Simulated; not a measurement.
The gradient vanishes at this geometry of CH8OSi2 (drawn as CO[SiH2][SiH3]) (point group C1).

```xyz
12

C      1.6730    -0.2978     1.1032
O      1.3968     0.5684     0.0055
Si     0.2131     0.2257    -1.1164
Si    -1.9701     0.2297    -0.2148
H      1.9237    -1.3178     0.7627
H      0.8180    -0.3596     1.7988
H      2.5356     0.1121     1.6465
H      0.4609    -1.1193    -1.7442
H      0.3445     1.2860    -2.1603
H     -2.1302    -0.8150     0.8476
H     -2.3166     1.5589     0.3808
H     -2.9487    -0.0713    -1.3094
```
Charge 0, spin multiplicity 1.

### Question
Is this stationary point a minimum or a saddle point for PBE/def2-TZVP, restricted? Give the evidence from the Hessian.

### Answer
Minimum. Harmonic wavenumbers (cm⁻¹): 63, 90, 91, 158, 227, 342, 387, 487, 585, 718, 739, 796 (the lowest ones). Another start of this set ends 0.29 kcal/mol lower at this level (same bonds; that end against this one: another conformation, C–O–Si–Si torsions 180° against 65°; Cs).
